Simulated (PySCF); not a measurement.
**A survey of ³³S NMR shifts**

Computed data (PySCF 2.14.0 with density-fitted response routines): GFN2-xTB geometry, GIAO PBE0/pcSseg-1 shieldings. Fast rotation and ring inversion assumed for equivalent nuclei, relativity neglected, no solvent model, a single conformation.

Shieldings were converted by a linear fit to measured shifts: ³³S: δ = 158.28 − 0.937σ (rms 33.3 ppm, 20 shifts vs sulfate, solution or neat liquid). Occasional misses reach two or three times the rms, and more in compound classes unlike the fitted ones.

(1) Give the ³³S shifts of `O=S(=O)(O)[C@@H]1CO[SiH2]S1`, `C/C(=C/Cl)[SiH]1SCCS1`.

(2) Match the shifts 675, 580, -335, -431, -518, -575 ppm to `CS[SiH2]N[SiH3]`, `CN1CC[SiH2]S[SiH2]1`, `CC(=S)[C@@H](Cl)[C@H](Cl)[C@@H]1C[SiH2]1`, `FC(F)(F)CC1=C[SiH2]S1`, `[SiH3]N[SiH2]SC1CC1`, `CC(=S)/C([SiH3])=C(/C)C(Cl)Cl`.

Answers

(1) 
```csv
compound,environment,δ (ppm)
[O:1]=[S:2](=[O:3])([OH:4])[C@@H:5]1[CH2:6][O:7][SiH2:8][S:9]1,S2: sulfonyl sulfur,-2
[O:1]=[S:2](=[O:3])([OH:4])[C@@H:5]1[CH2:6][O:7][SiH2:8][S:9]1,"S9: sulfur bonded to C, Si, in a 5-membered ring",-435
C/C(=C/Cl)[SiH]1SCCS1,"sulfur bonded to C, Si, in a 5-membered ring (×2)",-431
```

(2) 675: CC(=S)/C([SiH3])=C(/C)C(Cl)Cl (thione sulfur); 580: CC(=S)[C@@H](Cl)[C@H](Cl)[C@@H]1C[SiH2]1 (thione sulfur); -335: FC(F)(F)CC1=C[SiH2]S1 (sulfur bonded to C, Si, in a 4-membered ring); -431: [SiH3]N[SiH2]SC1CC1 (sulfur bonded to C, Si); -518: CS[SiH2]N[SiH3] (sulfur bonded to C, Si); -575: CN1CC[SiH2]S[SiH2]1 (sulfur bonded to 2 Si, in a 6-membered ring).

Time and hardware: 8 timed runs behind this (PBE0/pcSseg-1 NMR shielding; inputs of 14 to 20 atoms) took 23 s to 2.4 min of wall time each (median 68 s), on one thread of Arm Neoverse N1 or Arm Neoverse V1. The hosts were shared with other jobs, which can slow a run.
